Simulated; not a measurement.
Calculated with an electronic-structure code (gas phase, PBE0-D4/def2-TZVP geometries, no zero-point term in ΔE). CCSD(T)/CBS adds triple-zeta CCSD(T) − MP2 to the extrapolated MP2 energy (def2 sets, frozen cores). This one scheme is used for every species. DFT in def2-TZVPP. HSE06 is defined as in plane-wave codes. Each species was taken in one conformer, which may not be the lowest.

Reaction (ligand exchange at a B–C bond): `BCBO` + HCl → `OBCl` + `BC`

`BCBO`:

```xyz
10

B    -0.191   -0.932   -1.152
C    -0.692   -0.088    0.040
B     0.457    0.926    0.418
O     1.194    0.812    1.546
H     0.147   -2.072   -1.007
H    -0.083   -0.439   -2.238
H    -1.013   -0.678    0.903
H    -1.504    0.566   -0.307
H     0.735    1.848   -0.293
H     0.951    0.058    2.090
```

HCl:

Cartesian coordinates in Å:
```
Cl -0.497 0.370 0.157
H 0.497 -0.370 -0.157
```

`OBCl`:

Z-matrix (Å, degrees):
```
B
O 1 1.340
Cl 1 1.766 2 121.0
H 1 1.189 2 119.8 3 -180.0
H 2 0.963 1 113.9 3 -0.0
```

`BC`:

Z-matrix (Å, degrees):
```
C
B 1 1.548
H 1 1.091 2 115.2
H 1 1.105 2 103.3 3 -114.8
H 1 1.091 2 115.2 3 130.4
H 2 1.199 1 120.9 3 -157.0
H 2 1.199 1 120.9 3 26.7
```

**Question.** Is it downhill or uphill in electronic energy at CCSD(T)/CBS, and by how much? (An estimate is asked.)

**Answer.** The calculation gave: Downhill: ΔE = -78.7 kJ/mol.

**Question.** What do these levels give: revPBE-D4, HSE06-D4, BHLYP-D4, B2PLYP, PBE-QIDH, PBE, r2SCAN, r2SCAN0, RPA@PBE/def2-TZVPP, CCSD(T)/def2-SVP, SCS-MP2/def2-TZVPP, SCS-MP2/def2-QZVPP? (Estimate.)

**Answer.** The calculation gave: revPBE-D4 -78.6, HSE06-D4 -80.2, BHLYP-D4 -84.6, B2PLYP -84.5, PBE-QIDH -82.1, PBE -81.0, r2SCAN -83.9, r2SCAN0 -84.0, RPA@PBE/def2-TZVPP -76.0, CCSD(T)/def2-SVP -85.9, SCS-MP2/def2-TZVPP -82.5, SCS-MP2/def2-QZVPP -82.5 kJ/mol.

Largest T1 diagnostic among the species: 0.013.

At CCSD(T), def2-SVP lies −7.1 kJ/mol from the extrapolated value and def2-TZVPP +0.3 kJ/mol. Leaving LDA and LC-ωPBE aside and taking each functional with its dispersion term where it has one, the values spread over 6.0 kJ/mol, from BHLYP-D4 to revPBE-D4. LDA lies +5.8 kJ/mol from PBE without D4. In def2-TZVPP, CCSD(T) changes the Hartree–Fock value by +13.5 kJ/mol (the triples alone add +0.6 kJ/mol) and MP2 changes it by +10.2 kJ/mol.

Wall times of runs on species here (2 to 10 atoms): CCSD(T)/def2-SVP single point (4 runs), 0.1 to 2.5 s each; HSE06-D4/def2-TZVPP single point, 1.1 s; BHLYP-D4/def2-TZVPP single point (4 runs), 0.25 to 2.3 s each; CCSD(T)/def2-TZVPP single point (4 runs), 0.25 to 57 s each; PBE0-D4/def2-TZVP relaxation (4 runs), 0.65 to 30 s each; PBE0-D4/def2-TZVP vibrational analysis (4 runs), 1.5 to 99 s each. They ran on 2 threads of Arm Neoverse V2 (where recorded). Some hosts were shared, so the times are rough. The program was a development build.
